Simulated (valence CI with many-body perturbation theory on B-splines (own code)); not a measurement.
Forbidden lines of Ac XLI

Level of theory: relativistic CI+MBPT: three valence electrons over a frozen Dirac-Fock core [Kr] 4d10, a basis of 8 s, 8 p, 9 d, 9 f, 6 g, 3 h, 2 i functions for each j, with the one-electron correlation potential Σ1, the two-electron term Σ2, the three-electron term Σ3, Breit, model QED; selected CI, second order for the rest (own B-spline code, finite nucleus).

The last digits are not significant, and no measured levels were compared; by estimate large intervals hold to a few tenths of a per cent, small ones and those within an open d or f shell to about a per cent. Core correlation moves these levels by up to 7200 cm⁻¹, and in measured spectra 5 to 20 % of such shifts remained as error; rates that hang on mixing are uncertain with them. Only levels of the ground parity were solved; by the run's estimate the other parity begins above the list, which can be wrong where configurations are misplaced.

Lines 51 to 100 of 120 in falling wavelength, among levels below 58.646 eV, chosen from the decays that carry over 1 % of a level's rate. Wavelengths and rates use the calculated energies. Weak lines are less certain than strong ones. Lines between different terms over intervals too small for the method are left out, as are lines whose strength nearly cancels. Where a level lies close to another of its J and parity, the split of strength between their lines is uncertain.

Levels are named by their leading jj configuration (3d3/2^4 stands for four electrons in 3d with j = 3/2), which in mixed levels can hold well under half, so a name can repeat and another be missing. Letters in brackets count levels of one name in rising energy.

```tsv
λ vac (nm)	Upper	Lower	Type	A (s⁻¹)	Branch %
112.2	(4f7/2^3) J=9/2	(4f5/2 4f7/2^2) J=7/2 [a]	M1	8.02e+03	33.9
111.1	(4f5/2^2 4f7/2) J=3/2 [b]	(4f5/2^3) J=5/2	M1	3.65e+03	72.2
109.9	(4f5/2^2 4f7/2) J=5/2 [b]	(4f5/2^3) J=5/2	M1	5.93e+03	50.1
108.7	(4f5/2 4f7/2^2) J=7/2 [a]	(4f5/2^2 4f7/2) J=5/2 [a]	M1	1.57e+04	70.5
107.6	(4f5/2 4f7/2^2) J=5/2 [a]	(4f5/2^2 4f7/2) J=7/2 [b]	M1	1.85e+03	11.4
106.8	(4f5/2^2 4f7/2) J=11/2 [b]	(4f5/2^2 4f7/2) J=11/2 [a]	M1	5.43e+02	24.8
106.0	(4f5/2 4f7/2^2) J=13/2 [b]	(4f5/2^2 4f7/2) J=11/2 [b]	M1	3.24e+03	34.9
105.6	(4f7/2^3) J=9/2	(4f5/2 4f7/2^2) J=9/2 [a]	M1	4.75e+03	20.1
103.3	(4f5/2 4f7/2^2) J=15/2	(4f5/2^2 4f7/2) J=13/2	M1	8.37e+03	59.6
100.5	(4f5/2 4f7/2^2) J=9/2 [b]	(4f5/2^2 4f7/2) J=7/2 [b]	M1	1.35e+04	68.5
99.15	(4f5/2 4f7/2^2) J=3/2 [b]	(4f5/2^2 4f7/2) J=5/2 [b]	M1	3.38e+03	11.3
98.88	(4f5/2 4f7/2^2) J=3/2 [a]	(4f5/2^2 4f7/2) J=3/2 [a]	M1	1.88e+04	80.4
98.85	(4f5/2 4f7/2^2) J=7/2 [b]	(4f5/2^2 4f7/2) J=7/2 [b]	M1	1.06e+03	13.1
98.70	(4f5/2 4f7/2^2) J=11/2 [a]	(4f5/2^2 4f7/2) J=13/2	M1	1.56e+03	10.6
98.64	(4f5/2 4f7/2^2) J=7/2 [c]	(4f5/2 4f7/2^2) J=7/2 [a]	M1	6.49e+02	4.7
98.23	(4f5/2 4f7/2^2) J=3/2 [b]	(4f5/2^2 4f7/2) J=3/2 [b]	M1	7.47e+03	24.9
97.20	(4f5/2 4f7/2^2) J=3/2 [a]	(4f5/2^2 4f7/2) J=5/2 [a]	M1	2.96e+03	12.7
97.15	(4f5/2 4f7/2^2) J=3/2 [b]	(4f5/2^2 4f7/2) J=1/2	M1	1.30e+04	43.2
95.88	(4f5/2^2 4f7/2) J=9/2 [b]	(4f5/2^2 4f7/2) J=11/2 [a]	M1	2.41e+02	8.3
95.37	(4f5/2 4f7/2^2) J=9/2 [a]	(4f5/2^2 4f7/2) J=9/2 [a]	M1	1.58e+04	60.9
90.54	(4f5/2 4f7/2^2) J=7/2 [a]	(4f5/2^2 4f7/2) J=9/2 [a]	M1	3.28e+02	1.5
90.38	(4f5/2 4f7/2^2) J=13/2 [a]	(4f5/2^2 4f7/2) J=11/2 [a]	M1	2.70e+04	91.4
89.01	(4f5/2 4f7/2^2) J=7/2 [d]	(4f5/2 4f7/2^2) J=7/2 [a]	M1	3.93e+02	2.4
88.95	(4f5/2^2 4f7/2) J=9/2 [a]	(4f5/2^3) J=9/2	M1	1.24e+04	98.3
88.52	(4f5/2 4f7/2^2) J=5/2 [b]	(4f5/2^2 4f7/2) J=5/2 [b]	M1	1.46e+04	36.2
87.79	(4f5/2 4f7/2^2) J=5/2 [b]	(4f5/2^2 4f7/2) J=3/2 [b]	M1	7.22e+03	17.9
87.69	(4f5/2 4f7/2^2) J=11/2 [a]	(4f5/2^2 4f7/2) J=9/2 [a]	M1	9.15e+03	62.2
87.29	(4f5/2 4f7/2^2) J=5/2 [a]	(4f5/2^2 4f7/2) J=7/2 [a]	M1	5.56e+03	34.1
86.31	(4f5/2 4f7/2^2) J=5/2 [a]	(4f5/2^2 4f7/2) J=3/2 [a]	M1	5.04e+03	30.9
85.17	(4f7/2^3) J=15/2	(4f5/2 4f7/2^2) J=13/2 [a]	M1	2.26e+04	70.0
85.03	(4f5/2 4f7/2^2) J=5/2 [a]	(4f5/2^2 4f7/2) J=5/2 [a]	M1	2.01e+03	12.3
84.79	(4f5/2 4f7/2^2) J=7/2 [d]	(4f5/2 4f7/2^2) J=9/2 [a]	M1	4.48e+02	2.8
84.62	(4f5/2 4f7/2^2) J=13/2 [b]	(4f5/2^2 4f7/2) J=15/2	M1	1.64e+03	17.7
82.58	(4f5/2 4f7/2^2) J=9/2 [b]	(4f5/2^2 4f7/2) J=7/2 [a]	M1	6.50e+02	3.3
82.52	(4f5/2^2 4f7/2) J=1/2	(4f5/2^3) J=3/2	M1	9.32e+03	95.3
81.76	(4f5/2^2 4f7/2) J=3/2 [b]	(4f5/2^3) J=3/2	M1	3.69e+02	7.3
81.45	(4f5/2 4f7/2^2) J=7/2 [b]	(4f5/2^2 4f7/2) J=7/2 [a]	M1	2.42e+02	3.0
81.13	(4f5/2^2 4f7/2) J=5/2 [b]	(4f5/2^3) J=3/2	M1	5.54e+03	46.8
80.19	(4f5/2 4f7/2^2) J=17/2	(4f5/2^2 4f7/2) J=15/2	M1	7.40e+03	87.9
79.62	(4f7/2^3) J=9/2	(4f5/2^2 4f7/2) J=9/2 [b]	M1	3.81e+03	16.1
76.71	(4f5/2 4f7/2^2) J=1/2	(4f5/2^2 4f7/2) J=3/2 [a]	M1	1.53e+03	10.9
74.67	(4f5/2^2 4f7/2) J=7/2 [a]	(4f5/2^3) J=9/2	M1	2.70e+03	94.5
74.52	(4f5/2 4f7/2^2) J=5/2 [b]	(4f5/2^2 4f7/2) J=7/2 [b]	M1	7.73e+03	19.1
73.99	(4f5/2 4f7/2^2) J=9/2 [a]	(4f5/2^2 4f7/2) J=11/2 [a]	M1	3.39e+03	13.1
73.53	(4f5/2 4f7/2^2) J=11/2 [b]	(4f5/2^2 4f7/2) J=13/2	M1	1.24e+03	9.6
73.38	(4f7/2^3) J=9/2	(4f5/2^2 4f7/2) J=11/2 [b]	M1	3.86e+03	16.3
69.28	(4f5/2 4f7/2^2) J=11/2 [a]	(4f5/2^2 4f7/2) J=11/2 [a]	M1	3.42e+03	23.2
68.99	(4f5/2 4f7/2^2) J=13/2 [b]	(4f5/2^2 4f7/2) J=13/2	M1	3.32e+03	35.8
68.15	(4f5/2 4f7/2^2) J=3/2 [b]	(4f5/2^2 4f7/2) J=5/2 [a]	M1	5.35e+03	17.8
67.79	(4f5/2 4f7/2^2) J=7/2 [c]	(4f5/2^2 4f7/2) J=5/2 [b]	M1	8.08e+03	58.2
```

Timing: the calculation behind this took 1.8 min (wall time) on one thread of Arm Neoverse V1. The host was shared with other jobs.
